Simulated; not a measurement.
An input meant for Pb₂O⁺ (charge 1, doublet; atoms displaced at random, 0.08 Å in each coordinate).

```yaml
crystal:
  periodic: [false, false, false]
  atoms:
    - {symbol: Pb, position_ang: [1.601620, -2.704918, 0.601783]}
    - {symbol: Pb, position_ang: [-2.542863, 2.017367, 0.415247]}
    - {symbol: O, position_ang: [0.869951, 0.738591, -1.588973]}
basis:
  gaussian: {orbitals: def2-SVPD}
total_charge: 1
magnetization: {spin_polarized: true, initial_magnetization: 1}
hamiltonian: {xc: {name: BLYP}}
scf: {omitted_lower_state_checks: [starts]}
```

```sh
$ dft run in.yaml --threads 4 --pin off --events-out ev --progress --plain --max-ram 3916MiB
```

Shortened log:

```
Functional definition: BLYP
871 factors; their error is unknown
mean field evaluation 1: about -12480.4500 eV, gradient 8.9e1 eV
mean field evaluation 2: about -12127.8735 eV, gradient 6.0e1 eV
mean field evaluation 4: about -11654.8346 eV, gradient 2.8e2 eV
mean field evaluation 8: about -12527.7982 eV, gradient 2.7e0 eV
mean field evaluation 16: about -12529.0022 eV, gradient 1.2e-1 eV
mean field evaluation 32: about -12529.0054 eV, gradient 1.5e-5 eV
mean field -12529.00538930 eV, -460.4324555918 hartree, gradient 2.3e-6 eV, S^2 2.196697; 0 other end points of the search recorded, 0 dependent functions left out
reference -12529.00573166 eV, -460.4324681734 hartree; 26, 25 occupied and 61, 62 virtual orbitals, 871 factors
Total energy: -12529.00573166 eV, -460.4324681734 hartree
Checks for a lower state left out: starts
```

In this input the coordinates are in bohr but typed as ångström. The run converged. The result belongs to that input, not to the species as meant.

In the def2 sets Pb takes a core potential; there is no spin–orbit coupling. The charge 1 doublet is spin-contaminated (final ⟨S²⟩ up to 2.20, 0.75 for a pure state).

The calculation behind this (3 atoms in its input) took 3.7 s of wall time on 4 threads of Arm Neoverse V1. The host was shared with other jobs. The program was a development build.
